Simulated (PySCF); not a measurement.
All values below come from TPSSh-D3(BJ)/def2-TZVP // TPSS-D3(BJ)/def2-SVP (PySCF). Gas-phase values, no solvent. One relaxed conformer stands for a flexible species; it need not be the lowest. 

Reference species: [Cu(CO)(CH3)] (neutral, multiplicity 1).

The HOMO comes out as -6.03 eV. The LUMO comes out as -2.68 eV, the coordination number is 2 and the HOMO–LUMO gap is 3.35 eV.

Changed species: [Cu(H2O)(Cl)] (L = H2O, X = Cl; the reference has L = CO, X = CH3).

Task: Predict the effect on the HOMO, LUMO, coordination number and HOMO–LUMO gap.

Result: the HOMO rises by 0.22 eV, to -5.81 eV; the LUMO increases by 0.93 eV, to -1.75 eV; the coordination number hardly moves; the HOMO–LUMO gap rises by 0.71 eV, to 4.06 eV.
